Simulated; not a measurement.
Reactions of CH5BSTe, SMILES `CSB[TeH]`.

Calculated with an electronic-structure code (gas phase, PBE0-D4/def2-TZVP geometries, no zero-point term in ΔE). CBS: MP2 limit from def2 TZ/QZ plus the TZ coupled-cluster correction, frozen cores. This one scheme is used for every species. DFT in def2-TZVPP. def2 core potentials past Kr. For As, Ge, In, Se, Te outer-core shells are correlated without core-valence functions, which leaves a few kJ/mol of doubt a bond. Scalar relativity is left out up to krypton. Each species was taken in one conformer, which may not be the lowest.

| reaction | CCSD/CBS(def2) (eV) | PBE-D4 (eV) | ωB97M-V (eV) | MP2/CBS(def2) (eV) |
| --- | --- | --- | --- | --- |
| `CSB[TeH]` + `[AsH2][InH2]` → `[InH2][BH][TeH]` + `CS[AsH2]` | 1.45 | 1.45 | 1.48 | 1.53 |
| `CSB[TeH]` + CH₃NH₂ → `NC[TeH]` + `BSC` | 0.97 | 0.99 | 0.94 | 1.03 |
| `CSB[TeH]` + GeH₄ → `CS[BH][GeH3]` + H₂Te | 0.59 | 0.59 | 0.57 | 0.71 |
| `CSB[TeH]` + `N[AsH2]` → `N[AsH][TeH]` + `BSC` | -0.08 | -0.15 | -0.11 | -0.06 |
| `CSB[TeH]` + `CC` → `CC[TeH]` + `BSC` | 0.96 | 1.04 | 0.96 | 1.02 |
| `CSB[TeH]` + `C=[Se]` → `[Se]=C[TeH]` + `BSC` | 0.69 | 0.52 | 0.66 | 0.63 |
| `CSB[TeH]` + `O[SiH](O)S` → `O[Si](O)(S)[TeH]` + `BSC` | -0.05 | -0.06 | -0.10 | -0.04 |
| `CSB[TeH]` + `FC(F)F` → `FC(F)(F)[TeH]` + `BSC` | 1.29 | 1.20 | 1.17 | 1.39 |

(1) Give the CCSD(T)/CBS values in the same order. (An estimate is asked.)

Largest T1 diagnostic: 0.016, for `[InH2][BH][TeH]`.

## Answers

(1) The program gave: 1.45, 0.98, 0.61, -0.07, 0.98, 0.67, -0.04, 1.29 eV.

Wall times of runs on species here (3 to 11 atoms): PBE-D4/def2-TZVPP single point (20 runs), 0.3 to 3.8 s each; B97M-V/def2-TZVPP single point (19 runs), 0.9 to 14 s each; PBE0-D4/def2-TZVP relaxation (20 runs), 1.4 to 70 s each; PBE0-D4/def2-TZVP vibrational analysis (19 runs), 1.5 s to 3.5 min each. They ran on 2 to 4 threads of various AMD EPYC, Arm Neoverse and Intel Xeon processors (where recorded). Some hosts were shared with other jobs. The program was a development build.
